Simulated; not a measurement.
Reactions of C$_{2}$H$_{6}$GeO (`C=[CH][GeH2][OH]`).

Calculated with an electronic-structure code (gas phase, PBE0-D4/def2-TZVP geometries, no zero-point term in ΔE). CCSD(T)/CBS adds triple-zeta CCSD(T) − MP2 to the extrapolated MP2 energy (def2 sets, frozen cores). This one scheme is used for every species. Elements past krypton have def2 core potentials. For Ge, I, Se outer-core shells are correlated without core-valence functions, which leaves a few kJ/mol of doubt a bond. Scalar relativity is left out up to krypton. One conformer a species, not always the lowest.

(1) Order these by ΔE at CCSD(T)/CBS, lowest first. (An estimate is asked.)
A. `C=[CH][GeH2][OH]` + `[SiH3][SeH]` → `C=[CH][GeH3]` + `O[SiH2][SeH]`
B. `C=[CH][GeH2][OH]` + HI → `[OH][GeH2][I]` + `C=C`
C. `C=[CH][GeH2][OH]` + `C#[C][GeH3]` → `C#[C][GeH2][OH]` + `C=[CH][GeH3]`
D. `C=[CH][GeH2][OH]` + `C[SiH3]` → `C=CC[SiH3]` + `[OH][GeH3]`
E. `C=[CH][GeH2][OH]` + `[SiH3][Se][GeH3]` → `[OH][GeH2][SiH3]` + `C=C[Se][GeH3]`
F. `C=[CH][GeH2][OH]` + `N[SiH3]` → `[OH][GeH2][NH][SiH3]` + `C=C`
G. `C=[CH][GeH2][OH]` + `C=C[SiH](Cl)Cl` → `C=[CH][GeH2][CH]=C` + `O[SiH](Cl)Cl`

Largest T1 diagnostic: 0.012, for `C#[C][GeH3]`.

## Answers

(1) B (-97.8 kJ/mol), A (-69.5 kJ/mol), G (-60.1 kJ/mol), F (-39.0 kJ/mol), C (+5.3 kJ/mol), D (+31.8 kJ/mol), E (+89.2 kJ/mol).

Wall times of runs on species here (2 to 13 atoms): PBE0-D4/def2-TZVP relaxation (20 runs), 2 to 56 s each; PBE0-D4/def2-TZVP vibrational analysis (16 runs), 3.6 s to 3.2 min each. They ran on 2 to 4 threads of various AMD EPYC, Arm Neoverse and Intel Xeon processors (where recorded). Some hosts were shared with other jobs. The program was a development build.
